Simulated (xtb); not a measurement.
xtb input (GFN1-xTB):

```bash
xtb mol.xyz --gfn 1 --sp --chrg 0 --uhf 0
```
mol.xyz:
```
9

F      2.84958527    -0.04472166     0.01894788
C      1.56465732    -0.40972291    -0.00392356
C      0.59622478     0.48636156     0.02240433
C     -0.83883906     0.09383505    -0.00257695
F     -1.47393180     0.62293359    -1.07060750
F     -1.48957802     0.54246912     1.09252286
F     -1.01587660    -1.24152003    -0.05353024
H      1.43249629    -1.48187096    -0.04476144
H      0.80345594     1.54657953     0.06334142
```

End of the output:

```
         :::::::::::::::::::::::::::::::::::::::::::::::::::::
         ::                     SUMMARY                     ::
         :::::::::::::::::::::::::::::::::::::::::::::::::::::
         :: total energy             -27.969288336207 Eh    ::
         :: gradient norm              0.027792862533 Eh/a0 ::
         :: HOMO-LUMO gap              5.274687326617 eV    ::
         ::.................................................::
         :: SCC energy               -28.103003718124 Eh    ::
         :: -> electrostatic           0.077217097826 Eh    ::
         :: repulsion energy           0.136051291325 Eh    ::
         :: dispersion energy         -0.002335909408 Eh    ::
         :: halogen bond corr.         0.000000000000 Eh    ::
         :: add. restraining           0.000000000000 Eh    ::
         :: total charge              -0.000000000000 e     ::
         :::::::::::::::::::::::::::::::::::::::::::::::::::::

           -------------------------------------------------
          |                Property Printout                |
           -------------------------------------------------

    * Orbital Energies and Occupations

         #    Occupation            Energy/Eh            Energy/eV
      -------------------------------------------------------------
         1        2.0000           -0.9187627             -25.0008
       ...           ...                  ...                  ...
         9        2.0000           -0.6571959             -17.8832
        10        2.0000           -0.6543918             -17.8069
        11        2.0000           -0.6222558             -16.9324
        12        2.0000           -0.6125560             -16.6685
        13        2.0000           -0.5992730             -16.3070
        14        2.0000           -0.5926499             -16.1268
        15        2.0000           -0.5890254             -16.0282
        16        2.0000           -0.5746500             -15.6370
        17        2.0000           -0.5740049             -15.6195
        18        2.0000           -0.5712676             -15.5450
        19        2.0000           -0.5423973             -14.7594
        20        2.0000           -0.5394382             -14.6789
        21        2.0000           -0.4966284             -13.5139 (HOMO)
        22                         -0.3027872              -8.2393 (LUMO)
Note: The following floating-point exceptions are signalling: IEEE_DENORMAL
normal termination of xtb
        23                         -0.1426406              -3.8814
        24                         -0.1246274              -3.3913
        25                         -0.0701973              -1.9102
        26                         -0.0375457              -1.0217
        27                         -0.0101540              -0.2763
        28                          0.0006665               0.0181
        29                          0.1468393               3.9957
        30                          0.1955721               5.3218
        31                          0.4142293              11.2718
        32                          0.5508471              14.9893
      -------------------------------------------------------------
                  HL-Gap            0.1938412 Eh            5.2747 eV
             Fermi-level           -0.3997078 Eh          -10.8766 eV

  Mulliken/CM5 charges         n(s)   n(p)   n(d)
     1F    -0.22168 -0.24798   1.820  5.402  0.000
     2C     0.26075  0.22779   1.040  2.699  0.000
     3C    -0.11098 -0.15710   1.051  3.060  0.000
     4C     0.64757  0.69869   1.011  2.341  0.000
     5F    -0.24247 -0.26332   1.820  5.423  0.000
     6F    -0.24247 -0.26332   1.820  5.423  0.000
     7F    -0.24770 -0.26990   1.819  5.429  0.000
     8H     0.06383  0.12316   0.936  0.000  0.000
     9H     0.09317  0.15197   0.907  0.000  0.000

Wiberg/Mayer (AO) data.
largest (>0.10) Wiberg bond orders for each atom

 ---------------------------------------------------------------------------
     #   Z sym  total        # sym  WBO       # sym  WBO       # sym  WBO
 ---------------------------------------------------------------------------
     1   9 F    1.122 --     2 C    0.981
     2   6 C    3.870 --     3 C    1.883     1 F    0.981     8 H    0.962
     3   6 C    3.973 --     2 C    1.883     4 C    0.974     9 H    0.959
     4   6 C    3.772 --     3 C    0.974     7 F    0.925     5 F    0.924
                             6 F    0.924
     5   9 F    1.057 --     4 C    0.924
     6   9 F    1.057 --     4 C    0.924
     7   9 F    1.055 --     4 C    0.925
     8   1 H    1.008 --     2 C    0.962
     9   1 H    0.991 --     3 C    0.959
 ---------------------------------------------------------------------------

Topologies differ in total number of bonds
Writing topology from bond orders to xtbtopo.mol

 dipole moment from electron density (au)
     X       Y       Z
   0.5487  -0.0621   0.0017  total (Debye):    1.404

           -------------------------------------------------
          | TOTAL ENERGY              -27.969288336207 Eh   |
          | GRADIENT NORM               0.027792862533 Eh/α |
          | HOMO-LUMO GAP               5.274687326617 eV   |
           -------------------------------------------------

------------------------------------------------------------------------
------------------------------------------------------------------------
 total:
 SCF:
```
